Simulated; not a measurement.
A set of 12 reactions (redistribution), with CCSD(T)/CBS values in kJ/mol:

| reaction | ΔE |
| --- | --- |
| `N[SiH](O)[SiH2]F` + `[NH2][InH][NH2]` → `N[SiH2][SiH2]F` + `[NH2][In]([NH2])[OH]` | 78.1 |
| `C=C(S)C[SeH]` + `[GaH2][CH]1CO1` → `[SeH]C1CO1` + `C=C(S)[CH2][GaH2]` | -20.0 |
| `C[O][AlH][F]` + `[NH2][Mo]([NH2])(=[S])=[S]` → `C[O][AlH][NH2]` + `[NH2][Mo]([F])(=[S])=[S]` | 49.6 |
| `P[SiH2]CCl` + `C[Si](C)(O)Cl` → `C[Si](C)(O)P` + `ClC[SiH2]Cl` | 24.2 |
| `C[SiH2][B](C)[AlH2]` + `N=[C](N)[GeH3]` → `C[SiH2]C(=N)N` + `C[B]([AlH2])[GeH3]` | -31.6 |
| `[OH][Zr]([OH])([OH])[F]` + `CB(S)C(N)F` → `[OH][Zr]([OH])([OH])[SH]` + `CB(F)C(N)F` | 36.1 |
| `C[SiH2][Se]C#N` + `CO[SiH2]N` → `C[SiH2]O[SiH2]N` + `C[Se]C#N` | -99.7 |
| `[F][In]([Br])[Br]` + `C[N](C)[Hf]([OH])([N](C)C)[N](C)C` → `[OH][In]([F])[Br]` + `C[N](C)[Hf]([Br])([N](C)C)[N](C)C` | 33.4 |
| `C[O][Sn][Br]` + `O[SiH2]S` → `[OH][Sn][Br]` + `CO[SiH2]S` | 18.0 |
| `[SiH3][CH2][GeH2][PH2]` + `F[SiH](F)[SiH3]` → `F[SiH]([SiH3])P` + `[F][GeH2][CH2][SiH3]` | 89.3 |
| `[OH][GeH2][SiH](O)O` + `C[SiH2][GeH2][F]` → `[OH][GeH2][GeH2][F]` + `C[SiH2][SiH](O)O` | 19.0 |
| `N[SiH](O)[SiH2]F` + `ClB1CO1` → `O[SiH](Cl)[SiH2]F` + `NB1CO1` | -67.0 |

Gas-phase electronic energies from the program, PBE0-D4/def2-TZVP geometries. CBS: MP2 limit from def2 TZ/QZ plus the TZ coupled-cluster correction, frozen cores. This one scheme is used for every species. Functionals use def2-TZVPP. B3LYP here is the variant with VWN-RPA as its local correlation; programs differ in this. Elements past krypton have def2 core potentials. For Br, Ga, Ge, Hf, In, Mo, Se, Sn, Zr outer-core shells are correlated without core-valence functions, which leaves a few kJ/mol of doubt a bond. Scalar relativity is left out up to krypton. One conformer a species, not always the lowest. Close contacts that the SMILES don't draw, and that count in the energies: Ga···S 2.69 Å in `C=C(S)[CH2][GaH2]`.

Give the mean, mean absolute and largest difference (level minus CCSD(T)/CBS, kJ/mol) for: PBE-D4, B3LYP-D4, ωB97X-V, B2PLYP, PBE, B3LYP, HF/def2-TZVPP, MP2/def2-TZVPP, SCS-MP2/def2-TZVPP, CCSD(T)/def2-TZVPP, MP2/def2-QZVPP, HF/CBS(def2), MP2/CBS(def2), CCSD/CBS(def2). (Estimate.)

Computed: 
```
             level  mean  mean absolute  largest
            PBE-D4   0.2            6.0     15.9
          B3LYP-D4   0.6            3.7     11.6
           ωB97X-V  -0.1            4.5    -11.8
            B2PLYP  -0.7            2.4     -6.4
               PBE  -0.6            5.7    -16.3
             B3LYP  -0.7            4.4     13.2
     HF/def2-TZVPP  -1.7            9.1     21.7
    MP2/def2-TZVPP   0.1            2.6     -7.1
SCS-MP2/def2-TZVPP  -0.8            2.0     -6.7
CCSD(T)/def2-TZVPP  -0.3            1.8     -4.1
    MP2/def2-QZVPP   0.2            2.1      6.7
      HF/CBS(def2)  -2.0            9.7    -21.6
     MP2/CBS(def2)   0.4            2.3      6.8
    CCSD/CBS(def2)   0.1            1.8      5.5
```

The largest T1 diagnostic in the set is 0.025, for `[NH2][Mo]([NH2])(=[S])=[S]` (customary mark 0.02).

CCSD(T)/CBS is a level of theory with its own doubt, and the functionals carry their triple-zeta basis error, so these figures describe this set and don't rank the functionals.

Wall times of runs on species here (4 to 30 atoms): PBE-D4/def2-TZVPP single point (47 runs), 0.9 to 10 s each on 2 to 11 threads, plus one NVIDIA H100 GPU for 4 of the runs; B3LYP-D4/def2-TZVPP single point (47 runs), 1.6 to 17 s each on 2 to 11 threads, plus one NVIDIA H100 GPU for 4 of the runs; wB97X-V/def2-TZVPP single point (47 runs), 1.7 to 25 s each on 2 to 11 threads, plus one NVIDIA H100 GPU for 4 of the runs; MP2/def2-QZVPP single point (44 runs), 2.5 to 75 s each on 2 to 11 threads, plus one NVIDIA H100 GPU for 5 of the runs; PBE0-D4/def2-TZVP relaxation (47 runs), 9 s to 2.2 min each on 2 to 11 threads, plus one NVIDIA H100 GPU for 7 of the runs; CCSD(T)/def2-TZVPP single point (47 runs), 2 s to 18 min each on 2 to 11 threads, plus one NVIDIA H100 GPU for 8 of the runs. They ran on various AMD EPYC, Arm Neoverse and Intel Xeon processors (where recorded). Some hosts and some GPUs were shared, so the times are rough. The program was a development build.
